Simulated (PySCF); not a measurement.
C₃H₈ClInO₂, singlet, geometry from GFN2-xTB (such geometries of metal compounds can be far from the true shape) (all electrons, no relativity).

Input for PySCF:
```python
from pyscf import gto, scf, mcscf
import numpy

mol = gto.M(
    atom='''
In   -0.05918475   -0.27618377    0.05801911
Cl    1.41003780    0.80808404    1.49848335
O     0.26572690   -2.21017796   -0.42117950
C     1.33500396   -2.91543695    0.14645594
H     1.26575946   -2.97836598    1.23904705
H     1.27705522   -3.92939409   -0.26267375
H     2.30810251   -2.48903495   -0.12372598
O    -1.76275262    0.61242627   -0.56242735
C    -1.77804326    1.99789042   -0.71486094
C    -0.84777844    2.48792976   -1.81686219
H    -2.81804418    2.24114959   -0.97434449
H    -1.54032287    2.51330837    0.22847273
H    -1.06944517    1.96670774   -2.74656476
H    -0.96084467    3.55935807   -1.96502906
H     0.18826159    2.27156102   -1.53187720
''',
    basis='sto-3g',
    verbose=4,
)

mf = scf.RHF(mol)
mf.kernel()
mc = mcscf.CASSCF(mf, 7, 6)
mc.fix_spin_(ss=0.0)
mc.kernel()
occ = numpy.linalg.eigvalsh(mc.fcisolver.make_rdm1(mc.ci, mc.ncas, mc.nelecas))[::-1]
ss = mc.fcisolver.spin_square(mc.ci, mc.ncas, mc.nelecas)[0]
print('natural occupations', occ.round(4), ' <S^2>', round(ss, 4))
```

**Question.** What does this run give for the number of basis functions, SCF-reference HOMO energy, SCF-reference Mulliken (on the basis functions themselves) charges in atom order, SCF-reference dipole moment, total energy?

**Answer.** 
The number of basis functions is 69 and the SCF-reference HOMO energy is -8.16 eV. The SCF-reference Mulliken (on the basis functions themselves) charges in atom order is In1 1.14, Cl2 -0.48, O3 -0.40, C4 -0.07, H5 0.04, H6 0.06, H7 0.04, O8 -0.40, C9 0.01, C10 -0.19, H11 0.05, H12 0.04, H13 0.06, H14 0.07, H15 0.04 and the SCF-reference dipole moment comes out as 1.44 D. The total energy is -6402.2064 Eh.
